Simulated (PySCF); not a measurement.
Al(H)2(F)(OMe2) (C₂H₈AlFO), SMILES COC.[F][AlH2] (of its parts, which are bonded in the computed structure), neutral, multiplicity 1.

Coordinates come from a ωB97X-D3(BJ)/def2-SVP optimisation. The structure was generated by enumeration; whether it is a known compound was not checked.

The numbers are results of M06-2X/def2-TZVP (PySCF), not measurements.

Isolated molecule, no solvent.

| Property | Value |
|---|---|
| total energy | -498.58029 hartree |
| highest occupied level | -8.73 eV |
| lowest empty level | 0.93 eV |
| orbital gap | 9.66 eV |
| dipole moment | 5.56 D |
| quadrupole, principal values (traceless, Buckingham form, about the centre of nuclear charge) | -4.48, 0.56, 3.92 D·Å |
| mean static polarisability | 55.7 bohr³ (8.25 Å³) |
| polarisability, principal values | 52.3, 56.1, 58.6 bohr³ |
